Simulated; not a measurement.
`[SeH][SiH]1CO1`, relaxed with RKS PBE-D4/def2-SVP in the Gaussian-basis code of the program from a rough embedded geometry. The force threshold is 0.03 eV/Å; the program also tests the step.

Total charge 0; spin multiplicity 1.

Start:

```xyz
8

Se    1.325   -0.809   -1.757
Si   -0.480    0.016   -0.751
C    -0.318    0.185    1.071
O     0.034    1.360    0.317
H     1.836   -1.487   -0.479
H    -1.602    0.563   -1.552
H     0.500   -0.276    1.554
H    -1.297    0.448    1.597
```

Problem. How much energy does the relaxation release, and in how many steps? (Best estimate.)

Solution. Computed: 48.76 kJ/mol, in 10 steps, 1 of them rejected.

Problem. Which bonds change most? (Estimate.)

Solution. The calculation gave: Si2–O4 from 1.792 to 1.703 Å; C3–H7 from 1.056 to 1.109 Å; Se1–Si2 from 2.225 to 2.275 Å; Se1–H5 from 1.534 to 1.486 Å.

Problem. Give the relaxed structure. (Best estimate.)

Solution. The program gave:
```xyz
8

Se    1.159   -1.077   -1.897
Si   -0.358    0.130   -0.706
C    -0.432    0.224    1.123
O     0.172    1.348    0.359
H     2.024   -1.249   -0.701
H    -1.507    0.454   -1.605
H     0.294   -0.331    1.752
H    -1.353    0.501    1.675
```
